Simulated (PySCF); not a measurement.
BH₅OP₂, SMILES OB(P)P. Atoms are numbered in the order given.

```xyz
9

B      0.4331     0.0319    -0.0204
O      1.7968     0.0971    -0.0375
H      2.1616     0.5016    -0.8462
P     -0.3749    -0.9187     1.4600
H     -1.5081    -0.0490     1.6160
H      0.4037    -0.3211     2.5102
P     -0.6908     0.8370    -1.3871
H     -1.6609    -0.2206    -1.4362
H      0.0490     0.3775    -2.5362
```

Geometry: PBE-D3(BJ)/def2-SVP. One conformer was computed; it need not be the lowest.

Method: HF/def2-TZVP (PySCF).

ESP charges are fitted to the potential on shells at 1.4 to 2.0 van der Waals radii. Atomic charges (e):

```
atom  ESP fit    IAO  Mulliken  meta-Löwdin
----  -------  -----  --------  -----------
B1       0.45   0.15      0.24         0.19
O2      -0.62  -0.58       ___        -0.55
H3       0.45   0.37      0.35         0.36
P4      -0.34   0.14       ___         0.05
H5       0.10  -0.06       ___        -0.03
H6       0.12  -0.04       ___        -0.01
P7      -0.34   0.12       ___         0.04
H8       0.12  -0.04       ___        -0.01
H9       0.07  -0.06       ___        -0.03
```

### Question
Some entries are withheld; supply them. (Estimate from the structure and the level; the computed values follow.)

### Answer

- O2, Mulliken: -0.51
- P4, Mulliken: -0.12
- H5, Mulliken: 0.04
- H6, Mulliken: 0.05
- P7, Mulliken: -0.13
- H8, Mulliken: 0.05
- H9, Mulliken: 0.03

Computed Mayer and Wiberg (Löwdin basis) orders of the bonds:
```json
[
 {"bond": "B1–O2", "Mayer": "1.25", "Wiberg": "2.01"},
 {"bond": "O2–H3", "Mayer": "0.86", "Wiberg": "0.94"},
 {"bond": "B1–P4", "Mayer": "1.09", "Wiberg": "1.48"},
 {"bond": "P4–H5", "Mayer": "0.96", "Wiberg": "0.94"},
 {"bond": "P4–H6", "Mayer": "0.97", "Wiberg": "0.94"},
 {"bond": "B1–P7", "Mayer": "1.10", "Wiberg": "1.48"},
 {"bond": "P7–H8", "Mayer": "0.97", "Wiberg": "0.94"},
 {"bond": "P7–H9", "Mayer": "0.96", "Wiberg": "0.94"}
]
```
